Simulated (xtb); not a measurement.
C₅H₁₂Si, charge +1, doublet, at a GFN2-xTB geometry (a state made from the parent by changing its charge; the spin is typed, not shown lowest); GFN2-xTB run with xtb.

This input is right and runs as meant.

Here is a job for xtb.
```
$ xtb mol.xyz --gfn 2 --chrg 1 --uhf 1 --json

# file mol.xyz
18

C      1.98742222    -0.71387019     1.21039640
C      1.55347815     0.02772452     0.23549644
Si    -0.40674766     0.15074491    -0.16653861
C     -0.62098056     1.98758016    -0.57878704
C     -1.51306925    -0.51904359     1.21237923
C     -0.22472511    -1.09503153    -1.63248113
H      3.02814494    -0.66592410     1.52054307
H      1.38616650    -1.39444468     1.79194372
H      2.13537443     0.66765115    -0.40495820
H     -1.65171731     2.18907041    -0.86195158
H      0.01401259     2.29848376    -1.40600822
H     -0.39466899     2.63030928     0.26936202
H     -1.34268535     0.00041892     2.15316636
H     -2.56436871    -0.38211288     0.96723872
H     -1.36417064    -1.58259184     1.38769868
H      0.45494310    -0.72256590    -2.39229668
H      0.11608295    -2.07310296    -1.30794618
H     -1.21539909    -1.19977601    -2.06727446
```

It converges to -18.01458 Eh.

Edit:
```diff
-H     -1.21539909    -1.19977601    -2.06727446
+H    -1.21539909   -1.19977601
```

Problem. Predict the outcome of the edited job.

Solution. The z coordinate of atom 18 was lost. The program stops before any SCF cycle: `-1- Error: Could not parse coordinates from xyz file`.

Edit:
```diff
 # file mol.xyz
-18
+19
+H    -1.21539909   -1.19977601   -2.06727446
```

Problem. Predict the outcome of the edited job.

Solution. The line of atom 18 was pasted twice. The program stops before any SCF cycle: `-1- Found *very* short distance of  0.000E+00 for H18-H19`.

Edit:
```diff
-$ xtb mol.xyz --gfn 2 --chrg 1 --uhf 1 --json
+$ xtb mol.xyz --gfn 2 --uhf 1 --json
+# file .CHRG
+2
+
```

Problem. What does the program do after this edit?

Solution. A .CHRG file left from another job sets the charge, as no --chrg was typed. The run ends without an error, but with the wrong result: -17.35748 Eh against -18.01458 Eh for the correct input (412.3 kcal/mol). Signs: gap 0.23 eV in place of 4.13 eV; gradient norm 0.068 Eh/bohr in place of 0.000 Eh/bohr.

Edit:
```diff
-H     -1.21539909    -1.19977601    -2.06727446
+H    -1,21539909   -1.19977601   -2.06727446
```

Problem. What does the program do after this edit?

Solution. A coordinate of atom 18 has a decimal comma. The run ends without an error, but with the wrong result: -17.97983 Eh against -18.01458 Eh for the correct input (21.81 kcal/mol). Signs: gap 4.14 eV in place of 4.13 eV; gradient norm 0.317 Eh/bohr in place of 0.000 Eh/bohr.
